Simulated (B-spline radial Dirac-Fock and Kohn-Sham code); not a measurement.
Es⁴⁺: non-radiative channels of the N7 vacancy

System: the Es⁴⁺ ion in the configuration [Rn] 5f9.

Calculated with a radial finite-basis atomic code, using independent-particle rates on relativistic LDA orbitals of the hole state (multipoles up to L = 3, Coulomb Auger matrix elements, transition energies from Dirac-Fock). Kinetic energies are configuration averages from the vacuum level; the two-hole energies are estimated from single-hole states.

```
transition  kinetic energy (eV)  width (meV)  share (%)
   N7-O1O6                31.80         7.32        1.0
   N7-O1O7                33.93         53.6        7.1
   N7-O3O4                55.74         62.9        8.3
   N7-O3O5                70.92          131       17.4
   N7-O2O7                115.7         47.5        6.3
   N7-O3P1                149.8         4.48        0.6
   N7-O4O5                191.7         11.2        1.5
   N7-O3P3                196.5         3.59        0.5
   N7-O3O6                203.3         11.1        1.5
   N7-O3O7                205.6         84.7       11.2
   N7-O5O5                205.7         6.61        0.9
   N7-O4O7                327.9         74.3        9.8
   N7-O5P3                332.1         4.08        0.5
   N7-O5O6                339.4         7.21        1.0
   N7-O5O7                342.1         98.7       13.0
   N7-O7P1                420.0         9.38        1.2
   N7-O7P2                448.4         8.33        1.1
   N7-O7P3                466.2         13.2        1.7
   N7-O6O7                474.4         48.3        6.4
   N7-O7O7                476.4         50.5        6.7
```

The listed channels hold 98 % of the non-radiative rate. Summed by principal shells, of 0.756 eV in all: NOO 92.4 %, NOP 7.5 %.
